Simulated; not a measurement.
## Nudged elastic band run: Cl$_{4}$H$_{4}$OW

Input:

```yaml
crystal:
  periodic: [false, false, false]
  atoms:
    - { symbol: W, position_ang: [0.299728, 0.206162, -0.183234] }
    - { symbol: H, position_ang: [-1.126579, 0.475696, 0.870652] }
    - { symbol: Cl, position_ang: [2.548273, 0.077738, -0.9297] }
    - { symbol: Cl, position_ang: [-0.143831, 2.402087, -0.65603] }
    - { symbol: H, position_ang: [-1.479261, 0.094671, 0.092399] }
    - { symbol: Cl, position_ang: [0.294624, -1.734021, 1.096268] }
    - { symbol: Cl, position_ang: [-0.435905, -0.736836, -2.194783] }
    - { symbol: O, position_ang: [1.436456, 1.037585, 1.608451] }
    - { symbol: H, position_ang: [2.379147, 0.929548, 1.369279] }
    - { symbol: H, position_ang: [1.303845, 0.623572, 2.475099] }
basis:
  gaussian: { orbitals: def2-SVP }
hamiltonian:
  xc: b3lyp
neb:
  order_check: false
  images: 5
  f_tol: 0.03
  max_iterations: 60
  final_atoms:
    - { symbol: W, position_ang: [0.38299819, 0.14578393, -0.67811496] }
    - { symbol: H, position_ang: [0.59697414, 0.27556455, 3.55661804] }
    - { symbol: Cl, position_ang: [1.76693129, -1.06179667, 0.79283268] }
    - { symbol: Cl, position_ang: [-1.25571257, 1.72567553, -1.21944643] }
    - { symbol: H, position_ang: [-0.59747991, 0.38521907, 0.67932691] }
    - { symbol: Cl, position_ang: [-0.87209213, -1.79932041, -0.70167065] }
    - { symbol: Cl, position_ang: [0.72479161, -0.08203961, -2.98276798] }
    - { symbol: O, position_ang: [1.61128151, 1.48417787, -0.27808058] }
    - { symbol: H, position_ang: [2.38592174, 1.53733118, 0.30312252] }
    - { symbol: H, position_ang: [0.33288313, 0.76560657, 4.07658145] }
  initial_path:
    images:
      - { positions_ang: [[0.299728, 0.206162, -0.183234], [-1.126579, 0.475696, 0.870652], [2.548273, 0.077738, -0.9297], [-0.143831, 2.402087, -0.65603], [-1.479261, 0.094671, 0.092399], [0.294624, -1.734021, 1.096268], [-0.435905, -0.736836, -2.194783], [1.436456, 1.037585, 1.608451], [2.379147, 0.929548, 1.369279], [1.303845, 0.623572, 2.475099]] }
      - { positions_ang: [[0.19514439, 0.12679457, -0.10325739], [-0.75823258, 0.42401509, 1.27924514], [2.48995452, 0.00475614, -0.59167269], [-0.06309973, 2.37492352, -0.55387172], [-1.5635436, 0.07867919, 0.07385636], [0.15427984, -1.95083972, 0.88516093], [-0.29238464, -0.63757103, -2.22930907], [1.46629879, 1.20189919, 1.24198695], [2.33027949, 1.00021134, 1.28517638], [1.11780051, 0.75333373, 2.26108612]] }
      - { positions_ang: [[0.09056078, 0.04742713, -0.02328079], [-0.38988615, 0.37233417, 1.68783827], [2.43163604, -0.06822571, -0.25364539], [0.01763154, 2.34776003, -0.45171343], [-1.6478262, 0.06268737, 0.05531373], [0.01393568, -2.16765843, 0.67405385], [-0.14886427, -0.53830605, -2.26383514], [1.49614159, 1.36621337, 0.8755229], [2.28141198, 1.07087467, 1.20107376], [0.93175603, 0.88309545, 2.04707324]] }
      - { positions_ang: [[-0.01402284, -0.0319403, 0.05669582], [-0.02153973, 0.32065326, 2.09643141], [2.37331756, -0.14120757, 0.08438192], [0.09836281, 2.32059655, -0.34955515], [-1.73210881, 0.04669556, 0.03677109], [-0.12640848, -2.38447715, 0.46294678], [-0.00534391, -0.43904108, -2.29836122], [1.52598438, 1.53052756, 0.50905885], [2.23254447, 1.14153801, 1.11697114], [0.74571154, 1.01285718, 1.83306036]] }
      - { positions_ang: [[0.11831751, 0.02730111, -0.18824111], [0.18463156, 0.30562369, 2.58316029], [2.1711888, -0.44807061, 0.32053217], [-0.35299565, 2.12228954, -0.63951891], [-1.35389917, 0.15953673, 0.25095637], [-0.37496969, -2.1894249, 0.07474097], [0.2380346, -0.32004059, -2.52649681], [1.55441676, 1.51507766, 0.24667904], [2.28367023, 1.27346906, 0.84568827], [0.60810207, 0.93044031, 2.58090072]] }
      - { positions_ang: [[0.25065785, 0.08654252, -0.43317803], [0.39080285, 0.29059412, 3.06988917], [1.96906005, -0.75493364, 0.55668243], [-0.80435411, 1.92398254, -0.92948267], [-0.97568954, 0.2723779, 0.46514164], [-0.62353091, -1.99437266, -0.31346484], [0.4814131, -0.2010401, -2.7546324], [1.58284913, 1.49962776, -0.01570077], [2.33479598, 1.40540012, 0.57440539], [0.4704926, 0.84802344, 3.32874109]] }
      - { positions_ang: [[0.38299819, 0.14578393, -0.67811496], [0.59697414, 0.27556455, 3.55661804], [1.76693129, -1.06179667, 0.79283268], [-1.25571257, 1.72567553, -1.21944643], [-0.59747991, 0.38521907, 0.67932691], [-0.87209213, -1.79932041, -0.70167065], [0.72479161, -0.08203961, -2.98276798], [1.61128151, 1.48417787, -0.27808058], [2.38592174, 1.53733118, 0.30312252], [0.33288313, 0.76560657, 4.07658145]] }
```

Run as:

```bash
$ dft run input.yaml --threads 4 --pin off --max-ram 5120MiB --backend cpu --events-out ev --progress --plain --runs-dir out
```

Output, in part (warnings, iteration lines):

```
NEB end point (image 0): max|allowed force component| = 2.298e-2 eV/Å (the criterion of neb.relax_end_points is 1.000e-2)
NEB end point (image 6): max|allowed force component| = 2.569e-2 eV/Å (the criterion of neb.relax_end_points is 1.000e-2)
NEB iter   1: max|band force component| = 8.037e0 eV/Å  barrier→ = 10.3194 eV  barrier← = 9.8898 eV  Δτ_max = 0.2000 Å  (299 SCF iters)
NEB iter   2: max|band force component| = 4.668e0 eV/Å  barrier→ = 7.4024 eV  barrier← = 6.9728 eV  Δτ_max = 0.2000 Å  (237 SCF iters)
NEB iter   3: max|band force component| = 7.235e0 eV/Å  barrier→ = 5.4675 eV  barrier← = 5.0379 eV  Δτ_max = 0.0997 Å  (225 SCF iters)
NEB iter   4: max|band force component| = 3.071e0 eV/Å  barrier→ = 4.3316 eV  barrier← = 3.9021 eV  Δτ_max = 0.2000 Å  (215 SCF iters)
NEB iter   5: max|band force component| = 2.198e0 eV/Å  barrier→ = 2.4003 eV  barrier← = 1.9707 eV  Δτ_max = 0.2000 Å  (205 SCF iters)
NEB iter   6: max|band force component| = 1.470e0 eV/Å  barrier→ = 1.6257 eV  barrier← = 1.1961 eV  Δτ_max = 0.1968 Å  (206 SCF iters)
NEB iter   7: max|band force component| = 8.834e-1 eV/Å  barrier→ = 1.3493 eV  barrier← = 0.9197 eV  Δτ_max = 0.1274 Å  (193 SCF iters)
NEB iter   8: max|band force component| = 5.211e-1 eV/Å  barrier→ = 1.2385 eV  barrier← = 0.8089 eV  CI = image 3  Δτ_max = 0.1983 Å  (185 SCF iters)
NEB iter   9: max|band force component| = 1.272e0 eV/Å  barrier→ = 1.4493 eV  barrier← = 1.0197 eV  CI = image 3  Δτ_max = 0.1002 Å  (182 SCF iters)
NEB iter  10: max|band force component| = 1.278e0 eV/Å  barrier→ = 1.4838 eV  barrier← = 1.0542 eV  CI = image 3  Δτ_max = 0.2000 Å  (183 SCF iters)
NEB iter  11: max|band force component| = 1.145e0 eV/Å  barrier→ = 1.6845 eV  barrier← = 1.2549 eV  CI = image 3  Δτ_max = 0.1958 Å  (193 SCF iters)
NEB iter  12: max|band force component| = 1.305e0 eV/Å  barrier→ = 1.8935 eV  barrier← = 1.4639 eV  CI = image 3  Δτ_max = 0.1917 Å  (193 SCF iters)
NEB iter  13: max|band force component| = 1.117e0 eV/Å  barrier→ = 1.9770 eV  barrier← = 1.5474 eV  CI = image 3  Δτ_max = 0.2000 Å  (191 SCF iters)
NEB iter  14: max|band force component| = 1.333e0 eV/Å  barrier→ = 2.1263 eV  barrier← = 1.6967 eV  CI = image 3  Δτ_max = 0.1000 Å  (189 SCF iters)
NEB iter  15: max|band force component| = 2.546e-1 eV/Å  barrier→ = 2.0042 eV  barrier← = 1.5746 eV  CI = image 3  Δτ_max = 0.0982 Å  (192 SCF iters)
NEB iter  16: max|band force component| = 2.894e-1 eV/Å  barrier→ = 1.9924 eV  barrier← = 1.5628 eV  CI = image 3  Δτ_max = 0.0496 Å  (185 SCF iters)
NEB iter  17: max|band force component| = 1.215e-1 eV/Å  barrier→ = 1.9844 eV  barrier← = 1.5548 eV  CI = image 3  Δτ_max = 0.0536 Å  (185 SCF iters)
NEB iter  18: max|band force component| = 9.179e-2 eV/Å  barrier→ = 1.9786 eV  barrier← = 1.5490 eV  CI = image 3  Δτ_max = 0.0445 Å  (188 SCF iters)
NEB iter  19: max|band force component| = 9.090e-2 eV/Å  barrier→ = 1.9710 eV  barrier← = 1.5414 eV  CI = image 3  Δτ_max = 0.0225 Å  (189 SCF iters)
NEB iter  20: max|band force component| = 9.657e-2 eV/Å  barrier→ = 1.9663 eV  barrier← = 1.5367 eV  CI = image 3  Δτ_max = 0.0224 Å  (190 SCF iters)
NEB iter  21: max|band force component| = 1.110e-1 eV/Å  barrier→ = 1.9604 eV  barrier← = 1.5308 eV  CI = image 3  Δτ_max = 0.0451 Å  (188 SCF iters)
NEB iter  22: max|band force component| = 1.514e-1 eV/Å  barrier→ = 1.9470 eV  barrier← = 1.5174 eV  CI = image 3  Δτ_max = 0.0898 Å  (184 SCF iters)
NEB iter  23: max|band force component| = 2.284e-1 eV/Å  barrier→ = 1.9171 eV  barrier← = 1.4875 eV  CI = image 3  Δτ_max = 0.0900 Å  (180 SCF iters)
NEB iter  24: max|band force component| = 2.364e-1 eV/Å  barrier→ = 1.8918 eV  barrier← = 1.4622 eV  CI = image 3  Δτ_max = 0.0894 Å  (181 SCF iters)
NEB iter  25: max|band force component| = 2.009e-1 eV/Å  barrier→ = 1.8741 eV  barrier← = 1.4445 eV  CI = image 3  Δτ_max = 0.0897 Å  (181 SCF iters)
NEB iter  26: max|band force component| = 1.719e-1 eV/Å  barrier→ = 1.8591 eV  barrier← = 1.4295 eV  CI = image 3  Δτ_max = 0.0891 Å  (181 SCF iters)
NEB iter  27: max|band force component| = 1.753e-1 eV/Å  barrier→ = 1.8567 eV  barrier← = 1.4271 eV  CI = image 3  Δτ_max = 0.0448 Å  (180 SCF iters)
NEB iter  28: max|band force component| = 1.597e-1 eV/Å  barrier→ = 1.8514 eV  barrier← = 1.4218 eV  CI = image 3  Δτ_max = 0.0448 Å  (180 SCF iters)
NEB iter  29: max|band force component| = 1.766e-1 eV/Å  barrier→ = 1.8391 eV  barrier← = 1.4095 eV  CI = image 3  Δτ_max = 0.0448 Å  (183 SCF iters)
NEB iter  30: max|band force component| = 1.867e-1 eV/Å  barrier→ = 1.8287 eV  barrier← = 1.3991 eV  CI = image 3  Δτ_max = 0.0449 Å  (183 SCF iters)
NEB iter  31: max|band force component| = 1.984e-1 eV/Å  barrier→ = 1.8159 eV  barrier← = 1.3864 eV  CI = image 3  Δτ_max = 0.0449 Å  (185 SCF iters)
NEB iter  32: max|band force component| = 1.703e-1 eV/Å  barrier→ = 1.8025 eV  barrier← = 1.3729 eV  CI = image 3  Δτ_max = 0.0449 Å  (185 SCF iters)
NEB iter  33: max|band force component| = 1.681e-1 eV/Å  barrier→ = 1.7886 eV  barrier← = 1.3590 eV  CI = image 3  Δτ_max = 0.0449 Å  (181 SCF iters)
NEB iter  34: max|band force component| = 1.658e-1 eV/Å  barrier→ = 1.7746 eV  barrier← = 1.3450 eV  CI = image 3  Δτ_max = 0.0449 Å  (181 SCF iters)
NEB iter  35: max|band force component| = 1.657e-1 eV/Å  barrier→ = 1.7597 eV  barrier← = 1.3301 eV  CI = image 3  Δτ_max = 0.0450 Å  (182 SCF iters)
NEB iter  36: max|band force component| = 1.686e-1 eV/Å  barrier→ = 1.7434 eV  barrier← = 1.3138 eV  CI = image 3  Δτ_max = 0.0901 Å  (178 SCF iters)
NEB iter  37: max|band force component| = 1.953e-1 eV/Å  barrier→ = 1.7106 eV  barrier← = 1.2811 eV  CI = image 3  Δτ_max = 0.0904 Å  (182 SCF iters)
NEB iter  38: max|band force component| = 2.099e-1 eV/Å  barrier→ = 1.6803 eV  barrier← = 1.2507 eV  CI = image 3  Δτ_max = 0.0904 Å  (182 SCF iters)
NEB iter  39: max|band force component| = 1.957e-1 eV/Å  barrier→ = 1.6535 eV  barrier← = 1.2239 eV  CI = image 3  Δτ_max = 0.0451 Å  (182 SCF iters)
NEB iter  40: max|band force component| = 1.978e-1 eV/Å  barrier→ = 1.6413 eV  barrier← = 1.2118 eV  CI = image 3  Δτ_max = 0.0224 Å  (184 SCF iters)
NEB iter  41: max|band force component| = 1.983e-1 eV/Å  barrier→ = 1.6350 eV  barrier← = 1.2054 eV  CI = image 3  Δτ_max = 0.0224 Å  (185 SCF iters)
NEB iter  42: max|band force component| = 2.006e-1 eV/Å  barrier→ = 1.6290 eV  barrier← = 1.1994 eV  CI = image 3  Δτ_max = 0.0223 Å  (189 SCF iters)
NEB iter  43: max|band force component| = 2.258e-1 eV/Å  barrier→ = 1.6222 eV  barrier← = 1.1926 eV  CI = image 3  Δτ_max = 0.0451 Å  (188 SCF iters)
NEB iter  44: max|band force component| = 3.218e-1 eV/Å  barrier→ = 1.6102 eV  barrier← = 1.1806 eV  CI = image 3  Δτ_max = 0.0447 Å  (183 SCF iters)
NEB iter  45: max|band force component| = 3.589e-1 eV/Å  barrier→ = 1.6001 eV  barrier← = 1.1705 eV  CI = image 3  Δτ_max = 0.0903 Å  (187 SCF iters)
NEB iter  46: max|band force component| = 3.001e-1 eV/Å  barrier→ = 1.5848 eV  barrier← = 1.1552 eV  CI = image 3  Δτ_max = 0.1788 Å  (184 SCF iters)
NEB iter  47: max|band force component| = 2.685e-1 eV/Å  barrier→ = 1.5734 eV  barrier← = 1.1438 eV  CI = image 3  Δτ_max = 0.1777 Å  (189 SCF iters)
NEB iter  48: max|band force component| = 3.367e-1 eV/Å  barrier→ = 1.5668 eV  barrier← = 1.1372 eV  CI = image 3  Δτ_max = 0.0895 Å  (188 SCF iters)
NEB iter  49: max|band force component| = 2.362e-1 eV/Å  barrier→ = 1.5604 eV  barrier← = 1.1308 eV  CI = image 3  Δτ_max = 0.0893 Å  (184 SCF iters)
NEB iter  50: max|band force component| = 2.554e-1 eV/Å  barrier→ = 1.5571 eV  barrier← = 1.1275 eV  CI = image 3  Δτ_max = 0.0449 Å  (182 SCF iters)
NEB iter  51: max|band force component| = 2.865e-1 eV/Å  barrier→ = 1.5580 eV  barrier← = 1.1284 eV  CI = image 3  Δτ_max = 0.0447 Å  (185 SCF iters)
NEB iter  52: max|band force component| = 1.319e-1 eV/Å  barrier→ = 1.5542 eV  barrier← = 1.1247 eV  CI = image 3  Δτ_max = 0.0449 Å  (188 SCF iters)
NEB iter  53: max|band force component| = 2.049e-1 eV/Å  barrier→ = 1.5500 eV  barrier← = 1.1204 eV  CI = image 3  Δτ_max = 0.0224 Å  (184 SCF iters)
NEB iter  54: max|band force component| = 1.776e-1 eV/Å  barrier→ = 1.5463 eV  barrier← = 1.1167 eV  CI = image 3  Δτ_max = 0.0448 Å  (185 SCF iters)
NEB iter  55: max|band force component| = 2.140e-1 eV/Å  barrier→ = 1.5402 eV  barrier← = 1.1106 eV  CI = image 3  Δτ_max = 0.0448 Å  (185 SCF iters)
NEB iter  56: max|band force component| = 2.540e-1 eV/Å  barrier→ = 1.5331 eV  barrier← = 1.1035 eV  CI = image 3  Δτ_max = 0.0448 Å  (184 SCF iters)
NEB iter  57: max|band force component| = 3.010e-1 eV/Å  barrier→ = 1.5238 eV  barrier← = 1.0942 eV  CI = image 3  Δτ_max = 0.0448 Å  (184 SCF iters)
NEB iter  58: max|band force component| = 3.386e-1 eV/Å  barrier→ = 1.5149 eV  barrier← = 1.0853 eV  CI = image 3  Δτ_max = 0.0899 Å  (183 SCF iters)
NEB iter  59: max|band force component| = 4.517e-1 eV/Å  barrier→ = 1.4971 eV  barrier← = 1.0675 eV  CI = image 3  Δτ_max = 0.1797 Å  (183 SCF iters)
NEB iter  60: max|band force component| = 6.705e-1 eV/Å  barrier→ = 1.4646 eV  barrier← = 1.0350 eV  CI = image 3  Δτ_max = 0.1997 Å  (190 SCF iters)
Error: NEB band did not converge after 60 iterations: max|band force component| = 6.70e-1 eV/Å (threshold 3.0e-2); raise `neb.max_iterations` in a new run, which can start from the last band evaluated (`neb.initial_path`, with `crystal.atoms` and `neb.final_atoms` set to its first and last images), …
```

It did not converge within its limit. The band didn't meet its force threshold, so its energies are provisional: the largest band force was still 0.67 eV/Å, and over the last iterations the top moved between 1.46 and 1.51 eV. Neighbouring images lie up to 3.1 Å apart, so the band is torn or far too coarse. The orbitals stay closed-shell, which can raise the energy where a bond breaks towards radicals; this wasn't checked here.

Final band (atoms are numbered from 1 in the order of the input):

```csv
image,path coordinate (Å),energy (kJ/mol),W1–H2 (Å),O8–H10 (Å),H2–H10 (Å)
0,0.00,0.0,1.79,0.97,2.92
1,3.10,64.5,1.67,0.98,2.87
2,6.21,18.9,1.69,0.97,3.12
3,9.31,141.3,1.88,1.44,0.92
4,11.09,63.0,3.13,2.53,0.76
5,12.88,43.0,3.93,3.23,0.76
6,14.66,41.4,4.24,4.59,0.76
```

The run took 22 min on 4 threads of Intel(R) Xeon(R) Platinum 8259CL CPU @ 2.50GHz (Skylake/Cascade Lake), with other jobs on the host, peak memory 0.48 GiB.
